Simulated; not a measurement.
C2H10O2Si2, SMILES CO[Si@@](C)(O)[SiH3].

Coordinates come from a TPSSh-D3(BJ)/def2-SVP optimisation. The structure was generated by enumeration; whether it is a known compound was not checked. Other conformers were not sampled.

Two levels are set side by side: PBE/def2-SVPD and CAM-B3LYP/def2-SVPD. Energy differences of separate SCF runs at the same geometry; the states with an electron removed or added have multiplicity 2 and 2. Differences are taken from unrounded values.

| quantity | PBE |
|---|---|
| vertical ionisation energy (eV) | 8.85 |
| vertical singlet–triplet gap (eV) | 5.36 |

Problem. These are the PBE values. What does CAM-B3LYP give? (An estimate is asked for; the answer gives what the named calculation found.)

Solution. 
```csv
quantity,CAM-B3LYP,PBE minus CAM-B3LYP
vertical ionisation energy (eV),9.47,-0.62
vertical singlet–triplet gap (eV),6.13,-0.77
```
